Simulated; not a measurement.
Results of a calculation; reference values are marked as such.
Q: Level of theory: scalar-relativistic Kohn-Sham, PBE, spin-polarised, spherical densities, finite nucleus; open shells are filled with parallel spins first (spin-orbit coupling, left out, can overturn this in heavy ions); Fermi nuclear charge, rms radius of each element as measured or else 0.836 A^(1/3) + 0.57 fm (a radial shooting solver on a logarithmic mesh with Libxc functionals). Response by self-consistent Sternheimer equations with the Hartree and adiabatic LDA kernel, the relativistic mass of each level held fixed and spin-orbit coupling left out. For heavy and open-shell atoms this level of theory can miss by tens of per cent. Estimate the static dipole polarisabilities of Hg+ ([Xe] 4f14 5d10 6s1) and Fr+ ([Rn]) and the C6 coefficients of the three pairs.

A: alpha = 18.70 and 20.61 bohr^3; C6 = 141.1 (Hg+-Hg+), 172.8 (Hg+-Fr+), 212.9 (Fr+-Fr+) hartree bohr^6.

Timing: of two timed runs behind this, the shorter needed 1.6 s of wall time and the longer 1.7 s, on one thread (processor not recorded).
